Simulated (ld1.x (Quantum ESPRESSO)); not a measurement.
**ytterbium PAW: all-electron and pseudo phase curves**

| Property | Result |
| --- | --- |
| Element | Yb (Z = 70) |
| Generator | ld1.x (Quantum ESPRESSO) 7.5 |
| Type | PAW |
| Functional | LDA (PZ) |
| Relativity | scalar-relativistic |
| Frozen core | [Kr] 4d10 |
| Valence charge | 24 |
| Reference configuration | 4f14 5s2 5p6 5d1 6s1 6p0 |
| Partial waves | 5s (bound): rcut 1.55, rcutus 1.85 bohr; 6s (bound): rcut 1.55, rcutus 1.85 bohr; 5p (bound): rcut 1.95, rcutus 2.60 bohr; 6p (bound, empty): rcut 1.95, rcutus 2.60 bohr; 5d (bound): rcut 3.05, rcutus 3.80 bohr; 5d channel at 1.35 Ry: rcut 3.05, rcutus 3.80 bohr; 4f (bound): rcut 1.15, rcutus 1.40 bohr; 4f channel at 0.65 Ry: rcut 1.15, rcutus 1.40 bohr |
| Local potential | all-electron potential smoothed inside 1.90 bohr (lloc = -1) |
| Core correction | Bessel-smoothed model core, default radius (core density twice the valence density) |
| Augmentation charge | BESSEL, radius 1.20 bohr |

The phase is arctan(r·u′/u) with u = r·R(r), unwrapped; energies in Ry, scanned from -6 to 5 Ry. A pole is an energy at which the radial function vanishes at the test radius. The pseudo phase is shifted by a multiple of π to meet the all-electron one at the reference energy, and phase errors are pseudo minus all-electron; the curves can meet again beyond the range given. Levels narrower than the energy grid can be missing from the lists of poles.

```json
{"channel": "s", "radius (bohr)": "4.09", "reference energy (Ry)": "-0.30", "poles, all-electron": "0.29, 3.67", "poles, pseudo": "0.29, 3.70", "unbroken range about the reference energy with phases within 0.05 rad": "the whole range", "phase error 1 Ry above the reference energy (rad)": "+0.000"}
{"channel": "p", "radius (bohr)": "4.09", "reference energy (Ry)": "-0.10", "poles, all-electron": "-1.99, 1.02, 4.66", "poles, pseudo": "-1.99, 0.94, 3.84", "unbroken range about the reference energy with phases within 0.05 rad": "-1.7 to 1.4", "phase error 1 Ry above the reference energy (rad)": "-0.018"}
{"channel": "d", "radius (bohr)": "4.09", "reference energy (Ry)": "-0.06", "poles, all-electron": "0.20, 2.47", "poles, pseudo": "0.20, 2.40", "unbroken range about the reference energy with phases within 0.05 rad": "below 3.1", "phase error 1 Ry above the reference energy (rad)": "-0.009"}
{"channel": "f", "radius (bohr)": "4.09", "reference energy (Ry)": "-0.21", "poles, all-electron": "1.86, 4.75", "poles, pseudo": "1.86, 4.77", "unbroken range about the reference energy with phases within 0.05 rad": "the whole range", "phase error 1 Ry above the reference energy (rad)": "-0.000"}
```

The ghost test of this file was not conclusive. Its overlap operator is not positive definite in a basis up to 400 Ry (lowest eigenvalue s -0.01, p -0.79), so the file is unfit for use: the generalised eigenproblem breaks down once the basis is large enough, and its test numbers describe a broken file.

Phases in the d channel:

```csv
E (Ry),all-electron,pseudo
-6.00,1.471,1.471
-5.74,1.468,1.468
-5.48,1.466,1.466
-5.22,1.463,1.463
-4.96,1.461,1.460
-4.70,1.458,1.457
-4.44,1.454,1.454
-4.18,1.451,1.450
-3.92,1.447,1.446
-3.66,1.442,1.442
-3.40,1.437,1.437
-3.14,1.432,1.432
-2.88,1.426,1.425
-2.62,1.419,1.418
-2.36,1.410,1.410
-2.10,1.400,1.400
-1.84,1.388,1.388
-1.58,1.373,1.373
-1.32,1.353,1.353
-1.06,1.326,1.325
-0.80,1.284,1.282
-0.54,1.204,1.203
-0.28,0.964,0.962
-0.02,-0.932,-0.934
0.24,-1.615,-1.617
0.50,-1.799,-1.803
0.76,-2.018,-2.023
1.02,-2.654,-2.663
1.28,-3.977,-3.977
1.54,-4.410,-4.412
1.80,-4.559,-4.562
2.06,-4.637,-4.643
2.32,-4.689,-4.698
2.58,-4.729,-4.745
2.84,-4.767,-4.793
3.10,-4.807,-4.858
3.36,-4.857,-4.978
3.62,-4.936,-5.371
3.88,-5.101,-7.026
4.14,-5.690,-7.557
4.40,-7.115,-7.691
4.66,-7.535,-7.753
4.92,-7.667,-7.791
```

Timing: the calculation behind this needed 2.1 s (wall time) on one thread (processor not recorded).
